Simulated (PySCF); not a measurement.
Someone meant to run PBE0/cc-pVDZ run with PySCF on CH2NS (SMILES N[C]=S), doublet, geometry from GFN2-xTB.

The PySCF input:
```python
from pyscf import gto, scf, dft

mol = gto.Mole()
mol.atom = '''
    N    -1.58262738   -0.00910801    0.04867248
    C    -0.36714835   -0.48697683    0.00219102
    S     1.09048534    0.16497298   -0.03055847
    H    -1.79655862    0.98574209    0.07394709
    H    -2.36992506   -0.63969274    0.06113490
'''
mol.basis = 'cc-pvdz'
mol.spin = 1
mol.verbose = 3
mol.build()

mf = dft.UKS(mol)
mf = mf.define_xc_('0.25*HF + 0.75*PBE, PBE', xctype='GGA')
mf.kernel()
```

It wrote (shortened):

```
converged SCF energy = -482.622763703524  <S^2> = 0.75100359  2S+1 = 2.0010033
```

Diagnose this run.

The hybrid was given through define_xc_ with an HF term. The run ends without an error, but the exact-exchange term is dropped: -482.62276 Eh against -491.95689 Eh for the correct input. Mend: mf.xc = 'pbe0'.
```diff
 mf = dft.UKS(mol)
-mf = mf.define_xc_('0.25*HF + 0.75*PBE, PBE', xctype='GGA')
+mf.xc = 'pbe0'
 mf.kernel()
```
